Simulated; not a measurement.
## Four-centre ligand exchange

Start structure (CH$_{5}$BF$_{2}$, closed shell), relaxed at PBE0-D4/def2-TZVP:

```xyz
9
angstrom
B -0.9476 -1.0689 -1.1774
H -0.7746 -0.2797 -2.0525
F -0.0981 -2.0503 -0.9741
F -2.0030 -0.9945 -0.3985
H 0.7219 1.3897 -0.0425
C 0.7631 0.8767 0.9188
H 1.3187 1.4904 1.6271
H -0.2475 0.7195 1.2959
H 1.2671 -0.0829 0.8031
```

The step: BHF₂ ([F][BH][F]) + CH₄ → CH₃BF₂ ([CH3][B]([F])[F]) + H₂; bonds formed: B1–C6, H2–H5; bonds broken: B1–H2, H5–C6. Program: an electronic-structure code. Basis: def2-TZVPP and def2-QZVPP. Cores are frozen in the correlated methods. Extrapolation: Hartree–Fock as exp(−7.88 √X), correlation as X^−2.97. Energies below are by CCSD(T) at an estimated basis limit (MP2 extrapolated from triple and quadruple zeta, plus CCSD(T) − MP2 in triple zeta).

Task: What are the electronic barrier and the energy of the step, from the start structure to the end structure? (To be estimated.)

Result: Computed: Barrier 221.8 kJ/mol; step energy 15.8 kJ/mol (uphill); reverse barrier, their difference, 206.0 kJ/mol. Barrier and step energy count from the start structure, the reverse barrier from the end structure.

The saddle point: One imaginary mode of 1349i cm⁻¹.
| pair | start (Å) | saddle (Å) | end (Å) |
| --- | --- | --- | --- |
| B1–C6 | 3.33 | 1.76 | 1.55 |
| H2–H5 | 3.01 | 1.07 | 0.75 |
| B1–H2 | 1.19 | 1.34 | 3.02 |
| H5–C6 | 1.09 | 1.45 | 3.34 |

Zero-point energy (harmonic, PBE0-D4): ZPE is 167.0 kJ/mol at the start and 165.3 kJ/mol at the saddle, so the barrier goes from 221.8 to 220.1 kJ/mol.

No T1 diagnostic of these runs exceeds 0.013. The end structure is not quite a true minimum (one mode of 80i cm⁻¹).

Labels in which every atom is bracketed show which atoms are joined, not bond orders.

For scale, one of the runs: CCSD(T)/def2-TZVPP, 194 basis functions, launched by `dft run in.yaml --threads 4 --pin off --events-out ev --progress --plain --max-ram 9574MiB`. Time: 66 s of wall clock on 4 CPU threads of an Arm Neoverse N1; the host was shared. Peak host memory: 2.4 GiB.
